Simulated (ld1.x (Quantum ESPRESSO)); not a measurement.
## PBE TM dataset for Po (Z = 84), scalar-relativistic all-electron reference.

Po, norm-conserving Troullier–Martins (Kleinman–Bylander form), made with ld1.x (Quantum ESPRESSO) 7.5 (PBE, scalar-relativistic). Core [Xe] 4f14 5d10, reference 6s2 6p3 (charge +1). Waves: 6p (bound): rc 2.10 bohr; 6d channel at 0.05 Ry: rc 2.25 bohr; 6s (bound): rc 1.75 bohr. Local part: the s channel. Core correction: a·sin(br)/r model core inside 1.50 bohr.

All-electron outer shells of the reference configuration (PBE, scalar-relativistic, ld1.x):

```json
{"shell": "6s", "level (eV)": "-24.98", "outermost node (bohr)": "0.96", "outermost maximum (bohr)": "1.77"}
{"shell": "6p", "level (eV)": "-12.97", "outermost node (bohr)": "1.10", "outermost maximum (bohr)": "2.24"}
```

Q: Does the generator finish with these settings?

A: Yes, a potential is produced and its reference levels are reproduced.

Q: Estimate the cutoffs (Ry, on a coarse ladder) from which the occupation-weighted sum of valence levels, in a spherical-Bessel basis at the reference potential, stays within 10 and 1 mRy of its value at 400 Ry.

A: 30 Ry and 50 Ry.

Q: Does the potential have ghost states?

A: Ghost state, extra bound levels that the all-electron valence spectrum of the same l lacks: d at -537.0 eV. A true bound ghost makes a file unfit for plane-wave use.

Q: Which valence shell sets the plane-wave cutoff?

A: 6s: its level needs 35 Ry to come within 1 mRy, against 25 Ry for 6p.

Q: Tests: 6s2 6p4; 6s2 6p2; 6s2 6p1; 6s1 6p5; 6s2 6p4.3; 6s0 6p6; 6s1 6p4. Which has the largest error in its energy relative to the reference configuration, and how large is it?

A: 6s2 6p1, with -113 meV (all-electron minus pseudo) on +42.50 eV.

The calculation behind this needed 1.7 s (wall time) on one thread (processor not recorded).
